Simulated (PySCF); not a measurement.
NMR parameters of ZnMe2(THF)2

ZnMe2(THF)2, C10H22O2Zn, point group C1.

Bonds: Zn1-C2, Zn1-C6, Zn1-O10, Zn1-O23, O10-C11, O10-C14, C11-C12, C12-C13, C13-C14, O23-C24, O23-C27, C24-C25, C25-C26, C26-C27. C2 carries H3, H4, H5; C6 carries H7, H8, H9; C11 carries H15, H16; C12 carries H17, H18; C13 carries H19, H20; C14 carries H21, H22; C24 carries H28, H29; C25 carries H30, H31; C26 carries H32, H33; C27 carries H34, H35.

GIAO calculations in PySCF 2.14 on the PBE0-D3(BJ)/def2-SVP structure: isolated species, non-relativistic, equivalent atoms averaged; basis pcSseg-1 (pcSseg-2 on Zn).

Task: Give the isotropic shieldings (ppm) with B3LYP, PBE, PBE0.

Result: 
```json
{"atoms": "Zn1", "environment": "Zn bonded to 2 C, 2 O", "B3LYP": "1462", "PBE": "1393", "PBE0": "1482"}
{"atoms": "O10/O23", "environment": "oxygen bonded to 2 C, Zn", "B3LYP": "247.2", "PBE": "235.3", "PBE0": "254.8"}
{"atoms": "C11/C14/C24/C27", "environment": "carbon bonded to C, O, 2 H", "B3LYP": "109.0", "PBE": "108.4", "PBE0": "115.4"}
{"atoms": "C12/C13/C25/C26", "environment": "carbon bonded to 2 C, 2 H", "B3LYP": "152.5", "PBE": "152.8", "PBE0": "158.5"}
{"atoms": "C2/C6", "environment": "carbon bonded to Zn, 3 H", "B3LYP": "195.1", "PBE": "195.3", "PBE0": "200.8"}
{"atoms": "H15/H16/H21/H22/H28/H29/H34/H35", "environment": "hydrogen on a carbon bonded to C, O", "B3LYP": "27.64", "PBE": "27.35", "PBE0": "27.55"}
{"atoms": "H17/H18/H19/H20/H30/H31/H32/H33", "environment": "hydrogen on a carbon bonded to 2 C", "B3LYP": "29.68", "PBE": "29.46", "PBE0": "29.57"}
{"atoms": "H3/H4/H5/H7/H8/H9", "environment": "hydrogen on a carbon bonded to Zn", "B3LYP": "32.39", "PBE": "32.13", "PBE0": "32.31"}
{"atoms": "HOMO–LUMO gap (eV)", "environment": "–", "B3LYP": "6.47", "PBE": "4.99", "PBE0": "7.01"}
```

Task: And the chemical shifts, against references computed in the same way?

Result: 
```
                          atoms  nucleus, reference  B3LYP    PBE   PBE0
                        O10/O23            17O, H2O   86.9   99.3   79.8
                C11/C14/C24/C27            13C, TMS   70.2   71.6   69.0
                C12/C13/C25/C26            13C, TMS   26.7   27.3   25.9
                          C2/C6            13C, TMS  -15.9  -15.2  -16.4
H15/H16/H21/H22/H28/H29/H34/H35             1H, TMS   3.74   3.85   3.72
H17/H18/H19/H20/H30/H31/H32/H33             1H, TMS   1.70   1.74   1.70
              H3/H4/H5/H7/H8/H9             1H, TMS  -1.01  -0.93  -1.04
```

Task: Which part of the shielding of Zn1 depends on the functional?

Result: Diamagnetic: B3LYP 2531, PBE 2531, PBE0 2531 ppm; paramagnetic: B3LYP -1069, PBE -1138, PBE0 -1049 ppm. The diamagnetic part, set mainly by inner electrons, hardly moves; the paramagnetic part goes with low-lying magnetically allowed excitations and carries the spread.

Experimental scales use liquid or dissolved standards, which lie at an offset from isolated H2O (liquid H2O: subtract about 36 ppm).

Wall time of the runs with 35 atoms in the input: B3LYP/pcSseg-1 Zn:pcSseg-2 NMR shielding, 59 s; PBE/pcSseg-1 Zn:pcSseg-2 NMR shielding, 71 s; PBE0/pcSseg-1 Zn:pcSseg-2 NMR shielding, 79 s. They ran on 2 threads of AMD EPYC 9R45. Each time covers all that its run computed. The hosts were shared with other jobs, which can slow a run.
